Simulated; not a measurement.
Reaction (formal exchange of groups at the Si–O bond): `O[SiH2]CS` + `CC[SiH3]` → `[SiH3][SiH2]CS` + `CCO`

Program: an electronic-structure code. Geometries: PBE0-D4/def2-TZVP. ΔE: electronic, gas phase. CCSD(T)/CBS is the MP2 limit (def2-TZVPP, def2-QZVPP) plus CCSD(T) − MP2 in def2-TZVPP, frozen cores. Functionals use def2-TZVPP. Each species was taken in one conformer, which may not be the lowest.

`O[SiH2]CS`:

```xyz
10

O     1.336    1.335    0.476
Si    0.999   -0.133   -0.182
C    -0.679   -0.719    0.416
S    -1.915    0.559    0.032
H     0.597    1.950    0.466
H     2.094   -1.042    0.236
H     0.931   -0.076   -1.671
H    -0.679   -0.796    1.506
H    -0.987   -1.686    0.015
H    -1.697    0.608   -1.293
```

`CC[SiH3]`:

Z-matrix (Å, degrees):
```
C
C 1 1.526
H 1 1.093 2 111.4
H 1 1.093 2 111.6 3 120.1
H 1 1.093 2 111.4 3 -119.8
Si 2 1.876 1 113.4 3 59.9
H 2 1.095 1 110.5 3 -178.6
H 2 1.095 1 110.5 3 -61.7
H 6 1.489 2 110.4 1 -59.6
H 6 1.489 2 110.4 1 59.7
H 6 1.489 2 111.1 1 -180.0
```

`[SiH3][SiH2]CS`:

```xyz
12

Si    1.497   -1.471    0.505
Si   -0.452   -0.168    0.512
C    -0.547    0.936   -1.011
S    -2.016    1.998   -0.995
H     1.559   -2.333    1.717
H     1.530   -2.344   -0.700
H     2.703   -0.599    0.482
H    -1.654   -1.041    0.558
H    -0.459    0.704    1.721
H     0.358    1.533   -1.141
H    -0.652    0.310   -1.901
H    -1.868    2.475    0.252
```

`CCO`:

Cartesian coordinates in Å:
```
C 0.323 0.172 -0.837
C 0.118 -0.330 0.576
O -0.787 0.466 1.315
H 1.065 -0.437 -1.361
H 0.667 1.208 -0.831
H -0.608 0.124 -1.410
H 1.058 -0.293 1.131
H -0.207 -1.380 0.562
H -1.629 0.470 0.853
```

```
             level  ΔE (kJ/mol)
           PBE0-D4        155.4
           ωB97M-V        175.2
            B2PLYP        172.1
               PBE        146.9
SCS-MP2/def2-TZVPP        179.8
   CCSD/def2-TZVPP        170.6
CCSD(T)/def2-TZVPP        169.3
    MP2/def2-QZVPP        186.2
```

(1) What does CCSD(T)/CBS give? (An estimate is asked.)

Largest T1 diagnostic among the species: 0.012.

Answers

(1) The program gave: +172.5 kJ/mol. The listed levels differ from it by -17.1, 2.7, -0.4, -25.6, 7.3, -1.9, -3.2, 13.7 kJ/mol.

From PBE to PBE0 (25 % exact exchange), in def2-TZVPP and without D4, ΔE moves by +7.6 kJ/mol.

CCSD(T)/CBS has its own doubt, a few kJ/mol and more with outer-core shells, so smaller differences from it don't rank the levels.

Wall times of runs on species here (9 to 12 atoms): PBE0-D4/def2-TZVPP single point (4 runs), 2 to 3.6 s each on 2 to 4 threads; B97M-V/def2-TZVPP single point (3 runs), 5.5 to 9.5 s each on 2 threads; wB97M-V/def2-TZVPP single point (4 runs), 6.5 to 12 s each on 2 to 4 threads; MP2/def2-QZVPP single point (4 runs), 14 to 26 s each on 2 to 4 threads; CCSD(T)/def2-TZVPP single point (4 runs), 30 to 94 s each on 2 to 4 threads; PBE0-D4/def2-TZVP vibrational analysis (3 runs), 63 s to 2.3 min each on 2 threads. They ran on AMD EPYC 7B13 or Intel Xeon Platinum 8581C (where recorded). Some hosts were shared, so the times are rough. The program was a development build.
